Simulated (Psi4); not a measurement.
Input for Psi4:
```
memory 2 GB

molecule {
1 1
  O     0.13464923    0.56165021   -0.32045018
  O    -0.15653641   -0.64820873    0.35880197
  H     1.08363793    0.77080803   -0.07973702
  H    -0.42483443   -1.31694617   -0.30866757
  H    -0.48370607    1.23860633    0.08159027
}

set basis aug-cc-pvdz

energy('wb97x-v')
print_variables()
```

Task: What does this run give for the total energy, number of basis functions, nuclear repulsion energy?

Result: 
```
Item                               Result
-------------------------  --------------
total energy               -151.785220 Ha
number of basis functions              73
nuclear repulsion energy       43.9227 Eh
```
